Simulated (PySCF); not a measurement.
Members of one series of related molecules.

All values: PBE0/pcSseg-1 (PySCF) at GFN2-xTB geometries, gas phase, one conformer each.

Problem. Rank by HOMO–LUMO gap, lowest first.
A. `C[SiH2]/C=C(/Cl)C(C)=O`
B. `CCOC(=O)/C(Cl)=C/[SiH2]C`
C. `C#CC(=O)/C(Cl)=C/[SiH2]C`
D. `C[SiH2]/C=C(/Cl)C=O`

Solution. C (5.09 eV), D (5.37 eV), A (5.52 eV), B (5.91 eV).

Problem. Rank by the lowest Hirshfeld charge on any atom, highest value first.
A. `[SiH2](C)/C=C(/C(C#C)=O)Cl`
B. `CCOC(=O)/C(Cl)=C/[SiH2]C`
C. `C=CCC(=O)/C(Cl)=C\[SiH2]C`

Solution. A (-0.210 e), C (-0.227 e), B (-0.245 e).

All values together:

```tsv
SMILES	change	formula	μ (D)	HOMO (eV)	LUMO (eV)	lowest IAO charge (e)	highest IAO charge (e)	lowest Hirshfeld charge (e)	highest Hirshfeld charge (e)
C[SiH2]/C=C(/Cl)C=O	parent	C4H7ClOSi	0.79	-8.02	-2.64	-0.708 (C)	+0.775 (Si)	-0.212 (C)	+0.328 (Si)
C=CCC(=O)/C(Cl)=C\[SiH2]C	H on C replaced by allyl	C7H11ClOSi	1.29	-7.52	-2.39	-0.735 (C)	+0.794 (Si)	-0.227 (C)	+0.320 (Si)
C[SiH2]/C=C(\Cl)C(=O)C1CC1	H on C replaced by cPr	C7H11ClOSi	1.73	-7.65	-2.15	-0.712 (C)	+0.764 (Si)	-0.219 (O)	+0.338 (Si)
C[SiH2]/C=C(\Cl)C(=O)OC=O	H on C replaced by OCHO	C5H7ClO3Si	3.39	-8.08	-2.51	-0.712 (C)	+0.768 (Si)	-0.216 (O)	+0.345 (Si)
C[SiH2]/C=C(/Cl)C(C)=O	H on C replaced by CH3	C5H9ClOSi	1.54	-7.84	-2.32	-0.707 (C)	+0.782 (Si)	-0.213 (C)	+0.320 (Si)
C#CC(=O)/C(Cl)=C/[SiH2]C	H on C replaced by ethynyl	C6H7ClOSi	2.07	-7.89	-2.80	-0.711 (C)	+0.767 (Si)	-0.210 (C)	+0.342 (Si)
CCOC(=O)/C(Cl)=C/[SiH2]C	H on C replaced by OC2H5	C6H11ClO2Si	0.53	-7.71	-1.80	-0.719 (C)	+0.768 (Si)	-0.245 (O)	+0.334 (Si)
C[SiH2]/C=C(/Cl)C(=O)C[SiH3]	H on C replaced by CH2SiH3	C5H11ClOSi2	1.83	-7.79	-2.28	-0.707 (C)	+0.784 (Si)	-0.213 (C)	+0.318 (Si)
CCCC(=O)/C(Cl)=C\[SiH2]C	H on C replaced by nPr	C7H13ClOSi	1.58	-7.65	-2.31	-0.736 (C)	+0.795 (Si)	-0.228 (C)	+0.319 (Si)
CCC(=O)/C(Cl)=C/[SiH2]C	H on C replaced by C2H5	C6H11ClOSi	1.11	-7.68	-2.10	-0.719 (C)	+0.766 (Si)	-0.211 (C)	+0.333 (Si)
C[SiH2]/C=C(/Cl)C(=O)C(C)C	H on C replaced by iPr	C7H13ClOSi	1.80	-7.74	-2.33	-0.706 (C)	+0.783 (Si)	-0.214 (C)	+0.317 (Si)
```

Conformers: `[CH3:1][SiH2:2]/[CH:3]=[C:4](/[Cl:5])[CH:6]=[O:7]` with C1–Si2–C3–C4 -75°, C3–C4–C6–O7 2°; `[CH2:1]=[CH:2][CH2:3][C:4](=[O:5])/[C:6]([Cl:7])=[CH:8]\[SiH2:9][CH3:10]` with C1–C2–C3–C4 113°, C2–C3–C4–O5 -99°, C3–C4–C6–Cl7 4°, C6–C8–Si9–C10 179°; `[CH3:1][SiH2:2]/[CH:3]=[C:4](\[Cl:5])[C:6](=[O:7])[CH:8]1[CH2:9][CH2:10]1` with C1–Si2–C3–C4 71°, C3–C4–C6–O7 -9°, C4–C6–C8–C9 144°; `[CH3:1][SiH2:2]/[CH:3]=[C:4](\[Cl:5])[C:6](=[O:7])[O:8][CH:9]=[O:10]` with C1–Si2–C3–C4 74°, C3–C4–C6–O7 3°, C4–C6–O8–C9 179°, C6–O8–C9–O10 0°; `[CH3:1][SiH2:2]/[CH:3]=[C:4](/[Cl:5])[C:6]([CH3:7])=[O:8]` with C1–Si2–C3–C4 -76°, C3–C4–C6–C7 -177°; `[CH:1]#[C:2][C:3](=[O:4])/[C:5]([Cl:6])=[CH:7]/[SiH2:8][CH3:9]` with C2–C3–C5–Cl6 -3°, C5–C7–Si8–C9 -73°; `[CH3:1][CH2:2][O:3][C:4](=[O:5])/[C:6]([Cl:7])=[CH:8]/[SiH2:9][CH3:10]` with C1–C2–O3–C4 -81°, C2–O3–C4–O5 -3°, O3–C4–C6–Cl7 2°, C6–C8–Si9–C10 -177°; `[CH3:1][SiH2:2]/[CH:3]=[C:4](/[Cl:5])[C:6](=[O:7])[CH2:8][SiH3:9]` with C1–Si2–C3–C4 -78°, C3–C4–C6–O7 6°, C4–C6–C8–Si9 -71°; `[CH3:1][CH2:2][CH2:3][C:4](=[O:5])/[C:6]([Cl:7])=[CH:8]\[SiH2:9][CH3:10]` with C1–C2–C3–C4 63°, C2–C3–C4–O5 -101°, C3–C4–C6–Cl7 5°, C6–C8–Si9–C10 178°; `[CH3:1][CH2:2][C:3](=[O:4])/[C:5]([Cl:6])=[CH:7]/[SiH2:8][CH3:9]` with C1–C2–C3–O4 1°, C2–C3–C5–Cl6 -4°, C5–C7–Si8–C9 179°; `[CH3:1][SiH2:2]/[CH:3]=[C:4](/[Cl:5])[C:6](=[O:7])[CH:8]([CH3:9])[CH3:10]` with C1–Si2–C3–C4 -75°, C3–C4–C6–O7 1°, C4–C6–C8–C9 -83°.

Problem. Give the shifts from the parent, `C[SiH2]/C=C(/Cl)C=O`.

Solution. 
| SMILES | change in μ (D) | change in HOMO (eV) | change in LUMO (eV) |
| --- | --- | --- | --- |
| C=CCC(=O)/C(Cl)=C\[SiH2]C | +0.50 | +0.50 | +0.25 |
| C[SiH2]/C=C(\Cl)C(=O)C1CC1 | +0.94 | +0.37 | +0.49 |
| C[SiH2]/C=C(\Cl)C(=O)OC=O | +2.60 | -0.06 | +0.13 |
| C[SiH2]/C=C(/Cl)C(C)=O | +0.75 | +0.18 | +0.32 |
| C#CC(=O)/C(Cl)=C/[SiH2]C | +1.28 | +0.13 | -0.16 |
| CCOC(=O)/C(Cl)=C/[SiH2]C | -0.26 | +0.31 | +0.84 |
| C[SiH2]/C=C(/Cl)C(=O)C[SiH3] | +1.04 | +0.23 | +0.36 |
| CCCC(=O)/C(Cl)=C\[SiH2]C | +0.79 | +0.37 | +0.33 |
| CCC(=O)/C(Cl)=C/[SiH2]C | +0.32 | +0.34 | +0.54 |
| C[SiH2]/C=C(/Cl)C(=O)C(C)C | +1.01 | +0.28 | +0.31 |

Run times: 11 timed runs behind this (PBE0/pcSseg-1 NMR shielding; inputs of 14 to 23 atoms) took 36 s to 2.5 min of wall time each (median 88 s), on one thread of Arm Neoverse N1 or Arm Neoverse V2. The hosts were shared with other jobs, which can slow a run.
